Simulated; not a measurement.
Values are calculated unless marked as measured or tabulated.
Sg3+, 103 electrons, occupied as [Rn] 5f14 6d3.

Level of theory: scalar-relativistic Kohn-Sham, LDA (Slater exchange, Perdew-Zunger correlation), spin-polarised, spherical densities, finite nucleus; open shells are filled with parallel spins first (spin-orbit coupling, left out, can overturn this in heavy ions); Fermi nuclear charge, rms radius 5.97 fm (estimated from 0.836 A^(1/3) + 0.57 fm) (a radial shooting solver on a logarithmic mesh with Libxc functionals).

Energy parts (eV):
total: -1100249.97
kinetic: 1393253.20
electron-nucleus: -2873687.16
Hartree: 396362.40
exchange-correlation: -16178.41

Orbitals (lengths in bohr, moments of r in powers of bohr; r(max) is where P^2 peaks):
orbital  occ.  eigenvalue (eV)      <r^2>    r(max)   <1/r>
1s up       1        -165610.4  0.0001704  0.006082   163.0
1s down     1        -165610.4  0.0001704  0.006082   163.0
2s up       1        -32850.16   0.002495   0.03816   38.53
2s down     1        -32850.09   0.002495   0.03816   38.53
2p up       3        -25625.59   0.002456   0.03433   29.09
2p down     3        -25625.52   0.002456   0.03433   29.09
3s up       1        -8680.092    0.01611    0.1095   13.92
3s down     1        -8680.062    0.01611    0.1095   13.92
3p up       3        -6734.812    0.01855    0.1162   11.34
3p down     3        -6734.781    0.01855    0.1162   11.34
3d up       5        -5408.127    0.01570   0.09576   10.31
3d down     5        -5408.077    0.01570   0.09576   10.31
4s up       1        -2413.853    0.07237    0.2425   6.106
4s down     1        -2413.793    0.07237    0.2425   6.106
4p up       3        -1782.554    0.08885    0.2668   5.112
4p down     3        -1782.495    0.08885    0.2668   5.112
4d up       5        -1277.345    0.09579    0.2693   4.595
4d down     5        -1277.278    0.09578    0.2693   4.595
4f up       7        -786.4009    0.08824    0.2281   4.249
4f down     7        -786.3383    0.08823    0.2281   4.249
5s up       1        -607.1252     0.2858    0.4872   2.870
5s down     1        -606.9952     0.2858    0.4872   2.870
5p up       3        -399.9971     0.3766    0.5514   2.393
5p down     3        -399.8760     0.3765    0.5515   2.393
5d up       5        -221.3038     0.4967    0.6104   2.025
5d down     5        -221.1660     0.4962    0.6104   2.025
5f up       7         -58.0231     0.8825    0.7038   1.521
5f down     7         -57.6452     0.8701    0.7033   1.527
6s up       1        -119.1980      1.303    0.9979   1.244
6s down     1        -118.4873      1.292    0.9961   1.250
6p up       3         -68.8831      2.076     1.218  0.9547
6p down     3         -67.5834      2.048     1.212  0.9627
6d up       3         -30.2404      4.415     1.665  0.6397
6d down     0         -28.3641      4.445     1.650  0.6420

The highest occupied level is 6d up at -30.240 eV. The density falls to 0.001 e/bohr^3 at r = 3.62 bohr. Spin moment in Bohr magnetons: 3. For comparison, the ionisation energy in NIST's Atomic Spectra Database is 35.5 eV (semi-empirical). In exact Kohn-Sham theory the highest level is minus the ionisation energy, but local and semilocal functionals leave it too shallow, through self-interaction and a potential that decays too fast; potentials with the right tail come closer. Summed over all electrons, <r^2> = 51.47 bohr^2, which gives a Langevin (diamagnetic) susceptibility term of -40.8 x 10^-6 cm^3/mol.

Run on one thread of a shared host, so times are rough (Intel(R) Xeon(R) Platinum 8259CL CPU @ 2.50GHz): 0.54 s of CPU time, 0.54 s wall, 16 iterations on 2259 mesh points.
